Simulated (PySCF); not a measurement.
**How the electrostatic solvation energy scales with the dielectric constant**

System: C3H9BO2 (SMILES CCOB(C)O), singlet, at a GFN2-xTB geometry. Level: PySCF with PBE/6-31G. Sums are taken with unrounded values, so a last digit can differ.

IEF-PCM at a fixed geometry gives E(solvent) - E(gas) = -5.75 kcal/mol in dimethylsulfoxide (ε = 46.826). Other solvents: acetonitrile (ε = 35.688), chloroform (ε = 4.7113).

Task: Estimate the other solvents by scaling with f(ε) = (ε - 1)/(2ε + 1) (Onsager, for a dipole).

Result: f = 0.4842 for dimethylsulfoxide; each estimate is -5.75 × f(ε)/0.4842.
| solvent | f(ε) | estimate (kcal/mol) | IEF-PCM run (kcal/mol) |
|---|---|---|---|
| acetonitrile | 0.4793 | -5.69 | -5.68 |
| chloroform | 0.3561 | -4.23 | -4.04 |
The scaling leaves out higher multipoles, the cavity's shape and the solute's polarisation. Cavity and dispersion terms are in neither column.
